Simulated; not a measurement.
Molecule: Si$_{2}$H$_{4}$, charge 0, multiplicity 3. This is an excited triplet: at this geometry the singlet lies 0.18 eV lower at RI-MP2/CBS(aug-cc-pV(T+d)Z,aug-cc-pV(Q+d)Z)+[CCSD(T)-MP2]/aug-cc-pV(T+d)Z. SMILES: [SiH][SiH3]

Atoms: Si1, H2, Si3, H4, H5, H6. Bonds: Si1-H2, Si1-Si3, Si3-H4, Si3-H5, Si3-H6.

Optimised bond lengths (Å) and angles (degrees) at several levels: HF/def2-TZVP with the program; SVWN5/def2-TZVP with the program; r2SCAN/def2-TZVP with the program; wB97X-V/def2-TZVP with the program; MP2/def2-TZVP with the program.

```json
[
 {"coordinate": "Si1-H2", "HF/def2-TZVP": "1.477", "SVWN5/def2-TZVP": "1.504", "r2SCAN/def2-TZVP": "1.491", "wB97X-V/def2-TZVP": "[?]", "MP2/def2-TZVP": "1.482"},
 {"coordinate": "Si1-Si3", "HF/def2-TZVP": "2.343", "SVWN5/def2-TZVP": "2.296", "r2SCAN/def2-TZVP": "2.314", "wB97X-V/def2-TZVP": "[?]", "MP2/def2-TZVP": "2.327"},
 {"coordinate": "Si3-H4", "HF/def2-TZVP": "1.477", "SVWN5/def2-TZVP": "1.499", "r2SCAN/def2-TZVP": "1.488", "wB97X-V/def2-TZVP": "[?]", "MP2/def2-TZVP": "1.479"},
 {"coordinate": "Si3-H6", "HF/def2-TZVP": "1.475", "SVWN5/def2-TZVP": "1.495", "r2SCAN/def2-TZVP": "1.484", "wB97X-V/def2-TZVP": "[?]", "MP2/def2-TZVP": "1.477"},
 {"coordinate": "H2-Si1-Si3", "HF/def2-TZVP": "121.6", "SVWN5/def2-TZVP": "122.5", "r2SCAN/def2-TZVP": "122.2", "wB97X-V/def2-TZVP": "[?]", "MP2/def2-TZVP": "121.9"},
 {"coordinate": "Si1-Si3-H4", "HF/def2-TZVP": "111.2", "SVWN5/def2-TZVP": "111.8", "r2SCAN/def2-TZVP": "111.5", "wB97X-V/def2-TZVP": "111.2", "MP2/def2-TZVP": "111.2"}
]
```

Problem. Fill in the missing entries.

Solution. 
- Si1-H2, wB97X-V/def2-TZVP: 1.490
- Si1-Si3, wB97X-V/def2-TZVP: 2.320
- Si3-H4, wB97X-V/def2-TZVP: 1.486
- Si3-H6, wB97X-V/def2-TZVP: 1.483
- H2-Si1-Si3, wB97X-V/def2-TZVP: 121.7
